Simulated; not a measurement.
Question: All-electron atom: Sg5+ in [Rn] 5f14 6d1. Calculated with a radial shooting solver on a logarithmic mesh with Libxc functionals: Dirac Kohn-Sham, PBE, spin-unpolarised, spherical densities, finite nucleus; open shells fill j = l - 1/2 first; Fermi nuclear charge, rms radius 5.97 fm (estimated from 0.836 A^(1/3) + 0.57 fm).

Spin-orbit splittings of the eigenvalues, e(l+1/2) - e(l-1/2), with zeta = 2 splitting/(2l+1) and mean radii in bohr:

| shell | occ. | splitting (eV) | zeta (eV) | <r> j=l-1/2 | <r> j=l+1/2 |
|---|---|---|---|---|---|
| 2p | 6 | 7971 | 5314 | 0.03523 | 0.04757 |
| 3p | 6 | 1903 | 1268 | 0.1093 | 0.1313 |
| 3d | 10 | 346.9 | 138.7 | 0.1122 | 0.1184 |
| 4p | 6 | 529.8 | 353.2 | 0.2488 | 0.2898 |
| 4d | 10 | 90.31 | 36.12 | 0.2820 | 0.2933 |
| 4f | 14 | 25.91 | 7.404 | 0.2738 | 0.2791 |
| 5p | 6 | 144.4 | 96.24 | 0.5181 | 0.6018 |
| 5d | 10 | 20.98 | 8.392 | 0.6469 | 0.6739 |
| 5f | 14 | 3.739 | 1.068 | 0.8451 | 0.8670 |
| 6p | 6 | ? | ? | 1.167 | 1.393 |
| 6d | 1 | 2.356 | 0.9425 | 1.770 | 1.848 |
| 7p | 0 | 5.510 | 3.673 | 2.611 | 2.970 |

Estimate the 6p splitting.

Answer: 26.22 eV (zeta = 17.48 eV).

Timing: the run behind this took 0.3 s (wall time) on one thread (processor not recorded).
